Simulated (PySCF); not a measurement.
GaH₅O₃, neutral, multiplicity 1.

```xyz
9

Ga     0.3134     0.3583     0.0000
H      1.7570     0.9435     0.0000
O     -0.7182     0.2541     1.4907
H     -0.4372     0.7704     2.2513
O     -0.7182     0.2541    -1.4907
H     -0.4372     0.7704    -2.2513
O      0.2075    -1.7587     0.0000
H     -0.3829    -1.7947    -0.7754
H     -0.3829    -1.7947     0.7754
```
Charge 0, spin multiplicity 1.

The structure is a stationary point at ωB97X-D3(BJ)/def2-SVP. The values are those of a single conformer.

Calculation: PBE/pcSseg-1 run with PySCF. Non-relativistic, no solvent.

Computed absolute GIAO shielding of each atom: isotropic value and principal components (ppm):
```
atom  σ(iso)     σ11     σ22     σ33   span
----  ------  ------  ------  ------  -----
Ga1   1432.9  1226.9  1484.6  1587.2  360.3
H2      25.9    19.8    19.8    37.9   18.2
O3     272.8   197.4   297.3   323.8  126.5
H4      29.8    22.2    24.0    43.0   20.8
O5     272.8   197.4   297.3   323.8  126.5
H6      29.8    22.2    24.0    43.0   20.8
O7     256.5   194.0   282.5   293.0   98.9
H8      27.9    20.0    26.4    37.3   17.4
H9      27.9    20.0    26.4    37.3   17.4
```
